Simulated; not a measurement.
**Competing steps**

Reactants: CH₅ClOSi ([CH3][O][SiH2][Cl]) (brackets give SMILES or just the links). Saddle points were found for several chosen steps; others may exist. Gas-phase electronic energies, without zero-point energy, by CCSD(T) at an estimated basis limit (MP2 extrapolated from triple and quadruple zeta, plus CCSD(T) − MP2 in triple zeta); the program, def2-TZVPP and QZVPP, frozen cores, on PBE0-D4/def2-TZVP structures. Extrapolation: Hartree–Fock as exp(−7.88 √X), correlation as X^−2.97. No counterpoise correction.

Rank the steps by the energy of their saddle points, lowest first, and give each saddle's height above the lowest. (To be estimated.)
A. ring closure by C–H transfer, to CH₄OSi ([CH2]1[O][SiH2]1) + HCl (breaks or loosens Cl–Si, C–H; forms Cl–H, C–Si)
B. 1,1-elimination, to SiHCl ([SiH][Cl]) + CH₄O ([CH3][OH]), still joined by a dative O–Si bond (breaks or loosens H–Si, O–Si; forms H–O)

The calculation gives: B (0.00 kcal/mol), A (2.11 kcal/mol). Heights count from the lowest.

The lowest of these saddles lies at 79.98 kcal/mol relative to the reactant.

Does the lowest of these saddles lead to the lowest end structure (the products still in contact)? (A judgement: the text doesn't fix the answer.)

By the calculation: Yes. Relative to the reactant, the ends lie at 54.13 (SiHCl ([SiH][Cl]) + CH₄O ([CH3][OH])); 68.74 (CH₄OSi ([CH2]1[O][SiH2]1) + HCl) kcal/mol.

No T1 diagnostic of these runs exceeds 0.014. The restricted Hartree–Fock reference is unstable towards an unrestricted one at one or more of these structures.

For scale, one of the runs: CCSD(T)/def2-TZVPP, 216 basis functions, launched by `dft run in.yaml --threads 4 --pin off --events-out ev --progress --plain --max-ram 9574MiB`. Hardware: 4 CPU threads of an Arm Neoverse V2, shared host. Wall time 52 s; peak host memory 3.1 GiB.
